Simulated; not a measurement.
Start from `C=CC[SiH2]F` and change one atom or group to get `C=C[CH2][InH][Cl]`.

PBE0-D4/def2-TZVP geometries, multiplicity 1. Each molecule was computed in one conformer, which needn't be the lowest.

Elements past krypton have def2 core potentials.

```
                                                                                  property  `C=CC[SiH2]F`
                                        size of the dipole moment (ωB97M-V/def2-TZVPP) / D           1.39
                                                       HOMO–LUMO gap (PBE/def2-TZVPP) / eV           5.11
                                                       HOMO energy (B3LYP/def2-TZVPP) / eV          -7.20
ideal-gas entropy at 298 K and 1 bar (rigid rotor, harmonic PBE0-D4/def2-TZVP) / J/(mol·K)            342
                                            zero-point energy (PBE0-D4/def2-TZVP) / kJ/mol          237.4
                                                   HOMO–LUMO gap (ωB97M-V/def2-TZVPP) / eV          11.40
```

Q: What does the change do to each property? (Best estimate.)

A: the program gave:
```csv
property,`C=C[CH2][InH][Cl]`,shift
size of the dipole moment (ωB97M-V/def2-TZVPP) / D,3.11,1.72
HOMO–LUMO gap (PBE/def2-TZVPP) / eV,3.54,-1.57
HOMO energy (B3LYP/def2-TZVPP) / eV,-6.72,0.48
"ideal-gas entropy at 298 K and 1 bar (rigid rotor, harmonic PBE0-D4/def2-TZVP) / J/(mol·K)",385,43
zero-point energy (PBE0-D4/def2-TZVP) / kJ/mol,201.6,-35.8
HOMO–LUMO gap (ωB97M-V/def2-TZVPP) / eV,8.86,-2.54
```

With PBE0 the HOMO rises by 0.50 eV and the LUMO falls by 1.44 eV, so the gap narrows by about 1.94 eV. PBE moves the HOMO by 0.39 eV and ωB97M-V by 0.64 eV. The zero-point energy changes by -35.8 kJ/mol with -3 modes. Dipoles are sizes alone; their direction can turn. Modes under 60 cm⁻¹, often nearly free rotors, make the harmonic entropy too high.

B3LYP here is the variant with VWN-RPA as its local correlation; programs differ in this.

Positive LUMOs are unbound, so they and the gaps depend on the basis.

Wall-clock times of runs on species here (11 to 12 atoms): PBE0-D4/def2-TZVPP single point (2 runs), 4.5 to 4.6 s each on 2 to 4 threads; B97M-V/def2-TZVPP single point (2 runs), 11 to 13 s each on 2 to 4 threads; wB97M-V/def2-TZVPP single point (2 runs), 14 to 17 s each on 2 to 4 threads; PBE0-D4/def2-TZVP relaxation (2 runs), 7.5 s to 2.8 min each on 2 to 4 threads, plus one NVIDIA H100 GPU for one of the runs; PBE0-D4/def2-TZVP vibrational analysis (2 runs), 81 s to 4 min each on 2 to 4 threads, plus one NVIDIA H100 GPU for one of the runs. They ran on AMD EPYC 7R13 or Arm Neoverse V1. The hosts and some GPUs were shared, and the program was a development build.
